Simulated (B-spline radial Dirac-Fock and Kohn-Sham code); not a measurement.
**Dipole and non-dipole photoemission parameters of No²⁺ 6p3/2**

System: No²⁺ in the configuration [Rn] 5f14; threshold 41.88 eV (orbital energy of the model). These are calculated numbers from a radial finite-basis atomic code; the model is Dirac-Hartree-Slater photoionisation with a Latter tail; cross sections with all multipoles, angular parameters from the dipole term and its interference with E2.

```
hν (eV)  σ (kb)       β       γ       δ
     60    1440   1.890   0.135  -0.002
     89     430   1.212   0.327  -0.024
   91.3     403   1.149   0.334  -0.025
    106     278   0.748   0.331  -0.027
    114     234   0.541   0.313  -0.027
    131     173   0.171   0.251  -0.022
    134     166   0.117   0.237  -0.020
    150     134  -0.110   0.167  -0.012
    168     111  -0.265   0.092  -0.001
    200    84.8  -0.368   0.000   0.016
    215    76.5  -0.376  -0.028   0.023
    231    69.4  -0.368  -0.048   0.029
    355    41.5  -0.098  -0.048   0.050
    600    21.9   0.411   0.148   0.046
    668    19.1   0.511   0.194   0.041
    675    18.8   0.520   0.198   0.041
    931       ?       ?       ?       ?
   1000    11.1   0.847   0.329   0.022
   1810    4.55   1.228   0.332  -0.004
   2330    3.01   1.354   0.258  -0.009
   2350    2.97   1.358   0.255  -0.010
   2940    2.02   1.452   0.165  -0.011
 5414.7   0.664   1.646  -0.041   0.003
   6880   0.415   1.699  -0.042   0.012
 8047.8   0.301   1.727  -0.001   0.019
   8160   0.292   1.729   0.004   0.019
   9900   0.194   1.756   0.111   0.027
  12000   0.128   1.776   0.278   0.035
  14000  0.0904   1.786   0.458   0.041
```

**Question.** Give the values at 931 eV.

**Answer.** σ = 12.2 kb, β = 0.793, γ = 0.311, δ = 0.026.
